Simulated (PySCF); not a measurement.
Constitutional and geometric isomers with formula CH5BN2. All species are isolated molecules in the gas phase. One relaxed conformer stands for each flexible species; it need not be the lowest. Strings in code marks are SMILES.

Excitations are Tamm–Dancoff values on a coarser integration grid. The basis has no diffuse functions, so Rydberg states are missing or too high.

A: `B(/NC)=N\[H]` (C–N–B–N torsion 81°)
B: `N(=C)BN` (C–N–B–N torsion -91°, N–B–N–H torsion -173°)
C: `B(=N)CN` (N–B–C–N torsion 0°, B–C–N–H torsion -58°)
D: `NB/C=N\[H]` (N–C–B–N torsion -180°, C–B–N–H torsion 0°)
E: `[H]/N=C/NB` (H–B–N–C torsion 0°, B–N–C–N torsion 0°)
F: `B=C(N)N` (N–C–N–H torsion -64°, N–C–N–H torsion -64°)

**Question.** Put the candidates in order of LUMO, lowest first, for PBE-D3(BJ)/def2-TZVP // B3LYP-D3(BJ)/def2-TZVP (PySCF).

**Answer.** F (-2.49 eV), D (-2.31 eV), E (-2.01 eV), B (-1.64 eV), C (-0.37 eV), A (-0.24 eV)
